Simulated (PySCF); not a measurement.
C3H6N2Si, SMILES N1=CC=NC[SiH2]1.

Geometry: B3LYP-D3(BJ)/def2-SVP. The structure was generated by enumeration, and PubChem lists no compound with its InChIKey, so it may never have been made. The values are those of a single conformer.

Two levels are set side by side: PBE/def2-TZVP (PySCF) and ωB97X/def2-TZVP (PySCF). Same geometry, gas phase. Differences are taken from unrounded values.

| quantity | ωB97X | PBE | PBE minus ωB97X |
|---|---|---|---|
| orbital gap (eV) | 8.87 | 1.96 | -6.90 |
| highest occupied level (eV) | -8.90 | -5.21 | 3.70 |
| lowest empty level (eV) | -0.04 | -3.25 | -3.21 |
| dipole moment (D) | 0.54 | 0.60 | 0.05 |
| mean polarisability (bohr³) | 69.8 | 74.0 | 4.2 |

PBE's occupied levels lie high since its potential decays too fast outside the molecule; exact exchange lowers them and widens the gap. PBE's more diffuse valence density responds more strongly to a field. Differences between two approximate levels are no errors against the true value.

Rough cost on one machine, each run with all the roots and properties that it gave: ωB97X against PBE within a factor of 2.
